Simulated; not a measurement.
Starting geometry of a relaxation: Hf(OH)4 (intended: bonds 4 Hf–O, 4 H–O; the distance rule below also counts 4 close H···Hf contacts as bonds at the start), all coordinates scaled by 0.88.

```xyz
9

Hf     0.0277    -0.1881    -0.0311
O      1.3600    -0.3862    -0.9757
H      1.8903     0.2758    -0.9962
O      0.3896     0.0107     1.5604
H      0.3069     0.8250     1.7857
O     -0.5431     1.2717    -0.5344
H     -0.9511     1.2184    -1.2792
O     -1.1529    -1.3311    -0.1379
H     -1.3274    -1.6962     0.6083
```
Charge 0, spin multiplicity 3.

Calculation: PBE0/def2-TZVP with def2 ECPs, unrestricted as run.

After 29 energy evaluations the energy has fallen by 1332.5 kJ/mol and all Hf–O and O–H bonds are kept. Against the start, the H···Hf contacts open and are no longer counted as bonds: Hf1–H3 (2.15 → 2.75 Å), Hf1–H5 (2.10 → 2.86 Å), Hf1–H7 (2.12 → 2.75 Å), Hf1–H9 (2.13 → 2.86 Å). The end point (C2): minimum.

Final geometry:
Bond lengths (Å): Hf1–O2 2.148, Hf1–O4 1.925, Hf1–O6 2.148, Hf1–O8 1.925, O2–H3 0.967, O4–H5 0.951, O6–H7 0.967, O8–H9 0.951; angles (°): O2–Hf1–O4 101.8, O2–Hf1–O6 59.8, O2–Hf1–O8 137.3, O4–Hf1–O6 137.3, O4–Hf1–O8 114.3, O6–Hf1–O8 101.9, Hf1–O2–H3 118.6, Hf1–O4–H5 166.9, Hf1–O6–H7 118.6, Hf1–O8–H9 166.7.

Another start of this set ends 6.16 kJ/mol lower at this level (same bonds; that end against this one: sorted bond angles differing by up to 10°; H–O–Hf–O torsions 16/70/136° against 67/71/145°; C2). At the end point <S²> = 2.01. Spin–orbit coupling is left out, which matters for heavy atoms. The multiplicity was held at 3 and other spin states were not computed. Hf(OH)4 is a d0 Hf(IV) compound with a closed-shell singlet ground state and near-tetrahedral HfO4 core, so this geometry, with its two long Hf–O bonds and 59.8° O–Hf–O angle, belongs to an excited triplet. Bonds are judged by distance (1.2 times the sum of covalent radii, 1.32 for bridging hydrogen, 1.5 where pieces are held stiffly; atoms across a flat four-ring of two O, N, S or halogen bridges, and doubly bridged s-block atoms, are not joined).
